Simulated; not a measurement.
Reaction (ligand exchange at a Ge–N bond): `O=C=[N][Ge]([F])([Cl])[Cl]` + tert-butylamine → `CC(C)(C)[NH][Ge]([F])([Cl])[Cl]` + `N=C=O`

Program: an electronic-structure code. Geometries: PBE0-D4/def2-TZVP. ΔE: electronic, gas phase. CBS: MP2 limit from def2 TZ/QZ plus the TZ coupled-cluster correction, frozen cores. This one scheme is used for every species. DFT in def2-TZVPP. For Ge outer-core shells are correlated without core-valence functions, which leaves a few kJ/mol of doubt a bond. Scalar relativity is left out up to krypton. One conformer a species, not always the lowest.

| species | B97M-V energy (Eh) |
| --- | --- |
| `O=C=[N][Ge]([F])([Cl])[Cl]` | -3264.94772 |
| `CC(C)(C)N` | -213.88544 |
| `CC(C)(C)[NH][Ge]([F])([Cl])[Cl]` | -3310.10066 |
| `N=C=O` | -168.72718 |

(1) Work out ΔE.

Largest T1 diagnostic among the species: 0.018.

## Answers

(1) ΔE = (-3310.10066) + (-168.72718) − (-3264.94772) − (-213.88544) = 0.00532 Eh = +3.3 kcal/mol. CCSD(T)/CBS gives +1.9 kcal/mol.

From PBE to PBE0 (25 % exact exchange), in def2-TZVPP and without D4, ΔE moves by +0.8 kcal/mol. In def2-TZVPP, CCSD(T) changes the Hartree–Fock value by −5.9 kcal/mol (the triples alone add −0.8 kcal/mol) and MP2 changes it by −6.1 kcal/mol.

Wall-clock times of runs on species here: PBE0-D4/def2-TZVP vibrational analysis (2 runs), 16 s to 5.1 min each. They ran on 2 to 4 threads (processor not recorded). Development build of the program.
